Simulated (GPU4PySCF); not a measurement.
Cr(Bz)2 (C12H12Cr), SMILES [Cr].c1ccccc1.c1ccccc1 (of its parts, which are bonded in the computed structure), neutral, multiplicity 1. Atoms are numbered in the order given.

```xyz
25

Cr     0.0000     0.0000     0.0000
C     -0.7073     1.2251     1.6044
C     -1.4146     0.0000     1.6044
C     -0.7073    -1.2251     1.6044
C      0.7073    -1.2251     1.6044
C      1.4146     0.0000     1.6044
C      0.7073     1.2251     1.6044
H     -1.2490     2.1634     1.5521
H     -2.4981     0.0000     1.5521
H     -1.2490    -2.1634     1.5521
H      1.2490    -2.1634     1.5521
H      2.4981     0.0000     1.5521
H      1.2490     2.1634     1.5521
C      0.7073    -1.2251    -1.6044
C     -0.7073    -1.2251    -1.6044
C     -1.4146     0.0000    -1.6044
C     -0.7073     1.2251    -1.6044
C      0.7073     1.2251    -1.6044
C      1.4146     0.0000    -1.6044
H      1.2490    -2.1634    -1.5521
H     -1.2490    -2.1634    -1.5521
H     -2.4981     0.0000    -1.5521
H     -1.2490     2.1634    -1.5521
H      1.2490     2.1634    -1.5521
H      2.4981     0.0000    -1.5521
```

Coordinates come from a r2SCAN-D4/def2-TZVP optimisation. The spin state was assumed, not searched. The isomer is the one that the SMILES or the coordinates give; other isomers of the formula were not compared.

Vertical ionisation energy (IE) and electron affinity (EA) in eV. Rows of orbital energies are one-electron estimates. Where ΔSCF, EOM or ADC give a negative EA the extra electron is unbound and the value depends on the basis.

```json
[
 {"level": "−ε(HOMO), −ε(LUMO), CAM-B3LYP/def2-TZVPD (GPU4PySCF)", "IE": "6.05", "EA": "-0.77"},
 {"level": "−ε(HOMO), −ε(LUMO), PBE/def2-TZVPD (GPU4PySCF)", "IE": "(withheld)", "EA": "(withheld)"}
]
```

**Question.** Some entries are withheld; supply them. (An estimate is asked for; the answer gives what the named calculation found.)

**Answer.** 
- −ε(HOMO), −ε(LUMO), PBE/def2-TZVPD (GPU4PySCF), IE: 3.04
- −ε(HOMO), −ε(LUMO), PBE/def2-TZVPD (GPU4PySCF), EA: 1.03
